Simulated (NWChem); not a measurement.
|  | SMILES | formula | geometry optimised at |
|---|---|---|---|
| A | [OH2]->[Ag][SH] | AgH3SO | PBE-D3(BJ)/def2-SVP |
| B | C[N]=[Zr]([F])[F] | CH3F2NZr | PBE0/def2-SVP |
| C | [SiH3][Te]S | SiH4TeS | PBE0/def2-SVP |
| D | C[S][Be][OH] | CH4BeOS | B3LYP/6-31G* (spherical d) |

**Question.** Rank by dipole moment, lowest first, as NWChem gives it at PBE/def2-SVP; def2 core potentials past Kr. Flexible species stand in one conformer each, which need not be the lowest.

**Answer.** C (1.17 D), D (2.05 D), B (3.05 D), A (6.82 D)
